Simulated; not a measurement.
Computed with an electronic-structure code on PBE0-D4/def2-TZVP structures; ΔE is electronic, products minus reactants. CCSD(T)/CBS adds triple-zeta CCSD(T) − MP2 to the extrapolated MP2 energy (def2 sets, frozen cores). Functionals use def2-TZVPP. For Ge outer-core shells are correlated without core-valence functions, which leaves a few kJ/mol of doubt a bond. Scalar relativity is left out up to krypton. One conformer a species, not always the lowest.

Consider the redistribution: `BO[SiH2][GeH2][F]` + `BOC(C)C` → `CC(C)[O][GeH2][F]` + `BO[SiH2]B`.

CCSD(T)/CBS gives +132.9 kJ/mol.

Q: Another level gave +125.9 kJ/mol. Which?
A. MP2/def2-TZVPP
B. PBE0-D4/def2-TZVPP
C. PBE/def2-TZVPP
D. HF/def2-TZVPP

A: D. HF/def2-TZVPP 125.9, MP2/def2-TZVPP 131.8, PBE0-D4 141.6, PBE 145.7 kJ/mol.

Largest T1 diagnostic among the species: 0.013.

In def2-TZVPP, CCSD(T) changes the Hartree–Fock value by +5.1 kJ/mol (the triples alone add +1.0 kJ/mol) and MP2 changes it by +5.9 kJ/mol. From PBE to PBE0 (25 % exact exchange), in def2-TZVPP and without D4, ΔE moves by −3.3 kJ/mol.

CCSD(T)/CBS has its own doubt, a few kJ/mol and more with outer-core shells, so smaller differences from it don't rank the levels.

Wall times of runs on species here: CCSD(T)/def2-TZVPP single point (4 runs), 9.5 s to 6.1 min each. They ran on 2 to 4 threads of Arm Neoverse V1 or Arm Neoverse V2 (where recorded), plus one NVIDIA H100 GPU for one of the runs. Some shared hosts and GPUs; development build.
